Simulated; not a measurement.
Reaction (substitution at a C–C bond): `C[CH2][Sn][Br]` + `O[SiH](O)N[SiH2]F` → `CN([SiH2]F)[SiH](O)O` + `[CH3][Sn][Br]`

Calculated with an electronic-structure code (gas phase, PBE0-D4/def2-TZVP geometries, no zero-point term in ΔE). CBS: MP2 limit from def2 TZ/QZ plus the TZ coupled-cluster correction, frozen cores. DFT in def2-TZVPP. B3LYP here is the variant with VWN-RPA as its local correlation; programs differ in this. def2 core potentials past Kr. For Br, Sn outer-core shells are correlated without core-valence functions, which leaves a few kJ/mol of doubt a bond. Scalar relativity is left out up to krypton. One conformer a species, not always the lowest.

**Question.** Is it downhill or uphill in electronic energy at CCSD(T)/CBS, and by how much? (An estimate is asked.)

**Answer.** The calculation gave: Uphill: ΔE = +8.3 kcal/mol.

**Question.** What do these levels give: r2SCAN-D4, B3LYP-D4, ωB97X-V, ωB97M-V, B2PLYP, PBE0, HF/def2-TZVPP, SCS-MP2/def2-TZVPP, HF/def2-QZVPP, MP2/def2-QZVPP, SCS-MP2/def2-QZVPP, HF/CBS(def2)? (Estimate.)

**Answer.** Computed: r2SCAN-D4 7.3, B3LYP-D4 7.1, ωB97X-V 6.9, ωB97M-V 7.1, B2PLYP 7.8, PBE0 7.7, HF/def2-TZVPP 7.7, SCS-MP2/def2-TZVPP 8.1, HF/def2-QZVPP 7.7, MP2/def2-QZVPP 8.8, SCS-MP2/def2-QZVPP 8.4, HF/CBS(def2) 7.6 kcal/mol.

Largest T1 diagnostic among the species: 0.012.

Wall times of runs on species here (6 to 9 atoms): B97M-V/def2-TZVPP single point (2 runs), 4.4 to 4.6 s each; PBE0-D4/def2-TZVP vibrational analysis (2 runs), 57 to 80 s each. They ran on 2 to 4 threads of Intel Xeon 6975P-C (where recorded). Some hosts were shared, and the program was a development build.
